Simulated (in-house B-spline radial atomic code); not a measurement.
## RPA and G0W0 on BHandHLYP: Rn

Configuration [Xe] 4f14 5d10 6s2 6p6, mean-field start BHandHLYP. Computed with an all-electron radial atomic-structure program (B-spline basis): all electrons, scalar-relativistic (spin-free one-electron X2C), finite nucleus, each spin shell either full or empty, empty states to l = 9 with an (l + 1/2)⁻⁴ tail; G0W0 by contour deformation at full frequency.

Without the two-electron picture change, the correlation of inner shells comes somewhat too large for so heavy an element.

Spin-orbit coupling, left out, splits p levels strongly here.

Command:
```bash
python run_gw.py task.json out
```
Settings (radii: box in bohr, nucleus in fm):
```
Z                        86
electrons                86
configuration            [Xe] 4f14 5d10 6s2 6p6
hamiltonian              x2c
method                   bhandhlyp
lmax                     9
rms_radius               5.6915
spin_polarised           False
box_radius               40
intervals                72
```

Cost of the run: 3.7 s on 1 thread of AMD EPYC 9R45 96-Core Processor (Zen 5), on a shared host.

Energies (hartree):

| term | value |
| --- | --- |
| mean-field total | -23562.42401 |
| Hartree-Fock functional on these orbitals | -23556.14123 |
| direct second order | -8.3655 |
| second-order exchange | 2.0669 |
| SOSEX correction | 1.9599 |

(1) What is the RPA correlation energy, and what remains with SOSEX?

Quasi-particle levels (eV):

```
level  occupied  mean field  Σx - vxc  Σc  QP weight  G0W0
   6p       yes      -9.976     -1.55   ?          ?     ?
```

G0W0 = mean field + (Σx - vxc) + Σc, with Σc (partial-wave tail included) taken at the quasi-particle energy. Only the outer levels were computed. Levels of low weight are left out.

(2) Where does G0W0 put 6p?

Results:

(1) RPA gives -7.4323 hartree (-2.35 eV per electron); RPA + SOSEX gives -5.4724, and the second-order doubles -6.2986 hartree (no singles). SOSEX takes back 26 % of the RPA value.

(2) At -12.076 eV, with Σc = -0.55 eV and a quasi-particle weight of 0.918. The tabulated removal energy is 10.748 eV (NIST, measured); the calculation leaves out spin-orbit coupling, Breit and QED terms, and what these don't explain is the method's own error.
